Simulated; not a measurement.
A set of 12 reactions (redistribution), with CCSD(T)/CBS values in kJ/mol:

```csv
reaction,ΔE
`[SH][Zr]([Cl])([Cl])[Cl]` + `C[SiH](O)P` → `[CH3][Zr]([Cl])([Cl])[Cl]` + `O[SiH](P)S`,63.5
`N[SiH2][TeH]` + `O[CH2][GeH3]` → `OC[SiH2][TeH]` + `[NH2][GeH3]`,47.0
`C[SiH2][CH2][AlH2]` + `CN([SiH3])[SiH3]` → `[AlH2][N]([SiH3])[SiH3]` + `CC[SiH2]C`,-127.8
`[OH][Mg][Cl]` + `FB(F)O[SiH3]` → `[SiH3][O][Mg][Cl]` + `OB(F)F`,-34.6
`B[SiH2][SiH2]O` + `CSP` → `B[SiH2][SiH3]` + `OCSP`,158.6
`F[SiH](Cl)I` + `OBCCl` → `ClC[SiH](Cl)I` + `OBF`,3.2
`[SH][Zr]([Cl])([Cl])[Cl]` + `[SiH3]I` → `[Cl][Zr]([Cl])([Cl])[I]` + `[SiH3]S`,-28.8
`CO[SiH2][SiH2]O` + `F[CH](F)[InH2]` → `CO[SiH2][CH](F)[InH2]` + `O[SiH2]F`,-269.7
`COB(C)O[SiH3]` + `N[Si](O)(Cl)Cl` → `CB(N)O[SiH3]` + `CO[Si](O)(Cl)Cl`,-20.3
`C#C[Se]BF` + `CBCl` → `C#C[Se]C` + `FBBCl`,147.8
`C[N](C)[AlH][Cl]` + `[SiH3][SiH2]S` → `[SiH3][AlH][Cl]` + `CN(C)[SiH2]S`,31.5
`[CH3][SnH2][BH][SiH3]` + `C/C=[CH]/[AlH2]` → `[AlH2]/[CH]=C/B[SiH3]` + `[CH3][SnH2][CH3]`,-32.9
```

Isolated molecules relaxed with PBE0-D4/def2-TZVP; ΔE leaves out vibrations. CCSD(T)/CBS is the MP2 limit (def2-TZVPP, def2-QZVPP) plus CCSD(T) − MP2 in def2-TZVPP, frozen cores. This one scheme is used for every species. Double bonds are as drawn, so ΔE can hold a change between cis and trans. Functionals use def2-TZVPP. def2 core potentials past Kr. For Ge, I, In, Mg, Se, Sn, Te, Zr outer-core shells are correlated without core-valence functions, which leaves a few kJ/mol of doubt a bond. Scalar relativity is left out up to krypton. Each species was taken in one conformer, which may not be the lowest. Close contacts that the SMILES don't draw, and that count in the energies: In···O 2.47 Å in `CO[SiH2][CH](F)[InH2]`.

**Question.** Give the mean, mean absolute and largest difference (level minus CCSD(T)/CBS, kJ/mol) for: PBE-D4, r2SCAN-D4, PBE0-D4, ωB97M-V, B2PLYP, PBE, r2SCAN, SCS-MP2/def2-TZVPP, CCSD/def2-TZVPP, HF/def2-QZVPP, SCS-MP2/def2-QZVPP, HF/CBS(def2), MP2/CBS(def2), CCSD/CBS(def2). (Best estimate.)

**Answer.** The calculation gave: 
| level | mean | mean absolute | largest |
| --- | --- | --- | --- |
| PBE-D4 | 3.7 | 7.6 | 45.8 |
| r2SCAN-D4 | 3.3 | 4.4 | 22.1 |
| PBE0-D4 | 2.9 | 5.9 | 34.9 |
| ωB97M-V | 1.5 | 2.6 | 12.5 |
| B2PLYP | 1.8 | 2.9 | 17.5 |
| PBE | 4.6 | 7.8 | 51.2 |
| r2SCAN | 3.5 | 4.5 | 23.4 |
| SCS-MP2/def2-TZVPP | -0.7 | 2.3 | -4.9 |
| CCSD/def2-TZVPP | 0.3 | 1.9 | 12.0 |
| HF/def2-QZVPP | 1.3 | 4.5 | 20.5 |
| SCS-MP2/def2-QZVPP | -0.8 | 2.3 | 6.0 |
| HF/CBS(def2) | 1.3 | 4.6 | 20.1 |
| MP2/CBS(def2) | -0.8 | 4.5 | -18.1 |
| CCSD/CBS(def2) | 0.3 | 1.3 | -4.0 |

The largest T1 diagnostic in the set is 0.016, for `[SH][Zr]([Cl])([Cl])[Cl]` (customary mark 0.02).

CCSD(T)/CBS is a level of theory with its own doubt, and the functionals carry their triple-zeta basis error, so these figures describe this set and don't rank the functionals.

Wall-clock times of runs on species here (4 to 15 atoms): PBE-D4/def2-TZVPP single point (47 runs), 0.6 to 15 s each on 2 to 4 threads, plus one NVIDIA H100 GPU for 4 of the runs; B97M-V/def2-TZVPP single point (37 runs), 1.9 to 18 s each on 2 to 4 threads, plus one NVIDIA H100 GPU for one of the runs; PBE0-D4/def2-TZVP relaxation (47 runs), 6.5 s to 3.9 min each on 2 to 4 threads, plus one NVIDIA H100 GPU for 5 of the runs; PBE0-D4/def2-TZVP vibrational analysis (37 runs), 8.5 s to 4.5 min each on 2 to 4 threads, plus one NVIDIA H100 GPU for one of the runs. They ran on various AMD EPYC, Arm Neoverse and Intel Xeon processors (where recorded). Some hosts and some GPUs were shared, so the times are rough. The program was a development build.
